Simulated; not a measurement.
Task: The uranium ion U8+ is in [Hg] 6p(1/2: 2, 3/2: 2). Method: Dirac Kohn-Sham, BLYP, spin-unpolarised, spherical densities, finite nucleus; Fermi nuclear charge, rms radius of each element as measured or else 0.836 A^(1/3) + 0.57 fm; computed with a radial shooting solver on a logarithmic mesh with Libxc functionals. Sub-shells are occupied by j as written (lower j first in brackets). One electron is removed from 6p1/2, 5d5/2, 6s1/2, 6p3/2 in turn, with full relaxation. Which removal costs least, and what does each cost?

Result: 6p3/2 116.42 eV; 6p1/2 129.72 eV; 6s1/2 150.59 eV; 5d5/2 211.10 eV. The 6p3/2 electron leaves first.

Cost: 5 timed runs behind this took 0.22 s of wall time each, on one thread (processor not recorded).
